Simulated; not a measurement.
A set of 12 reactions (ligand exchange), with CCSD(T)/CBS values in kJ/mol:

```tsv
reaction	ΔE
`[SiH3]/C=C/[SiH3]` + `C[S][Sn][OH]` → `C[S][Sn][O][SiH3]` + `C=C[SiH3]`	-109.8
`BBC[SiH3]` + `[NH2][GeH3]` → `[SiH3][NH][GeH3]` + `BBC`	-42.6
`N[Si](N)([SiH3])[SiH3]` + `CS[Si]O` → `CS[Si]O[SiH3]` + `N[SiH](N)[SiH3]`	-95.3
`BN(C)[SiH2][SiH3]` + H–F → `BF` + `CN[SiH2][SiH3]`	14.1
`C=C[CH2][SnH3]` + HBr → `[Br][SnH3]` + `C=CC`	-121.7
`CBC(Cl)Br` + `O[SiH2][SiH3]` → `CBO[SiH2][SiH3]` + `ClCBr`	-113.3
`O[SiH2]B(F)Br` + CH₃SH → `CS[SiH2]O` + `FBBr`	-92.1
`O[SiH](Cl)Br` + `N[SiH](O)O` → `O[SiH](O)N[SiH](O)Cl` + HBr	12.7
`C[SiH2][AsH]O` + `[SH][Ti]([Cl])([Cl])[Cl]` → `C[SiH2][S][Ti]([Cl])([Cl])[Cl]` + `O[AsH2]`	-58.5
`C=C([SiH3])[SiH2][SiH3]` + `C=CS` → `C=CS[SiH3]` + `C=C([SiH3])[SiH3]`	-52.3
`C/C(O)=[CH]/[GaH2]` + `B1CN1` → `[GaH2][N]1BC1` + `C=C(C)O`	-50.1
`N[Si]N([SiH3])[SiH3]` + `CNC` → `CN(C)[Si]N` + `[SiH3]N[SiH3]`	0.3
```

Isolated molecules relaxed with PBE0-D4/def2-TZVP; ΔE leaves out vibrations. CCSD(T)/CBS is the MP2 limit (def2-TZVPP, def2-QZVPP) plus CCSD(T) − MP2 in def2-TZVPP, frozen cores. This one scheme is used for every species. Double bonds are as drawn, so ΔE can hold a change between cis and trans. Functionals use def2-TZVPP. B3LYP here is the variant with VWN-RPA as its local correlation; programs differ in this. Elements past krypton have def2 core potentials. For As, Br, Ga, Ge, Sn, Ti outer-core shells are correlated without core-valence functions, which leaves a few kJ/mol of doubt a bond. Scalar relativity is left out up to krypton. One conformer a species, not always the lowest. Close contacts that the SMILES don't draw, and that count in the energies: Br···B 2.46 Å in `CBC(Cl)Br`.

(1) Give the mean, mean absolute and largest difference (level minus CCSD(T)/CBS, kJ/mol) for: PBE-D4, r2SCAN-D4, ωB97X-V, PBE, r2SCAN, B3LYP, MP2/def2-TZVPP, SCS-MP2/def2-TZVPP, CCSD(T)/def2-TZVPP, MP2/def2-QZVPP, SCS-MP2/def2-QZVPP, HF/CBS(def2), MP2/CBS(def2), CCSD/CBS(def2). (An estimate is asked.)

The largest T1 diagnostic in the set is 0.026, for `[SH][Ti]([Cl])([Cl])[Cl]` (customary mark 0.02).

CCSD(T)/CBS is a level of theory with its own doubt, and the functionals carry their triple-zeta basis error, so these figures describe this set and don't rank the functionals.

## Answers

(1) The program gave:
```json
{"level": "PBE-D4", "mean": "9.1", "mean absolute": "9.5", "largest": "27.4"}
{"level": "r2SCAN-D4", "mean": "1.5", "mean absolute": "3.9", "largest": "-9.4"}
{"level": "ωB97X-V", "mean": "-0.9", "mean absolute": "3.6", "largest": "-11.4"}
{"level": "PBE", "mean": "8.6", "mean absolute": "10.8", "largest": "25.7"}
{"level": "r2SCAN", "mean": "1.4", "mean absolute": "4.5", "largest": "-11.1"}
{"level": "B3LYP", "mean": "-2.4", "mean absolute": "7.0", "largest": "-21.2"}
{"level": "MP2/def2-TZVPP", "mean": "-2.1", "mean absolute": "4.4", "largest": "8.5"}
{"level": "SCS-MP2/def2-TZVPP", "mean": "-4.7", "mean absolute": "5.3", "largest": "-13.4"}
{"level": "CCSD(T)/def2-TZVPP", "mean": "-0.1", "mean absolute": "2.5", "largest": "7.7"}
{"level": "MP2/def2-QZVPP", "mean": "-2.3", "mean absolute": "4.4", "largest": "-9.4"}
{"level": "SCS-MP2/def2-QZVPP", "mean": "-5.0", "mean absolute": "5.2", "largest": "-13.1"}
{"level": "HF/CBS(def2)", "mean": "-16.5", "mean absolute": "18.3", "largest": "-37.7"}
{"level": "MP2/CBS(def2)", "mean": "-2.0", "mean absolute": "4.4", "largest": "-10.1"}
{"level": "CCSD/CBS(def2)", "mean": "-1.9", "mean absolute": "2.7", "largest": "-4.9"}
```

Wall times of runs on species here (2 to 15 atoms): PBE-D4/def2-TZVPP single point (47 runs), 0.2 to 6.5 s each on 2 to 4 threads, plus one NVIDIA H100 GPU for 5 of the runs; r2SCAN-D4/def2-TZVPP single point (47 runs), 0.5 to 10 s each on 2 to 4 threads, plus one NVIDIA H100 GPU for 5 of the runs; wB97X-V/def2-TZVPP single point (47 runs), 0.4 to 17 s each on 2 to 4 threads, plus one NVIDIA H100 GPU for 5 of the runs; MP2/def2-QZVPP single point (36 runs), 4.7 to 51 s each on 2 to 4 threads, plus one NVIDIA H100 GPU for 5 of the runs; CCSD(T)/def2-TZVPP single point (47 runs), 0.25 s to 18 min each on 2 to 4 threads, plus one NVIDIA H100 GPU for 10 of the runs; PBE0-D4/def2-TZVP vibrational analysis (38 runs), 1.2 s to 13 min each on 2 to 4 threads, plus one NVIDIA H100 GPU for 2 of the runs. They ran on various AMD EPYC, Arm Neoverse and Intel Xeon processors (where recorded). Some hosts and some GPUs were shared with other jobs. The program was a development build.
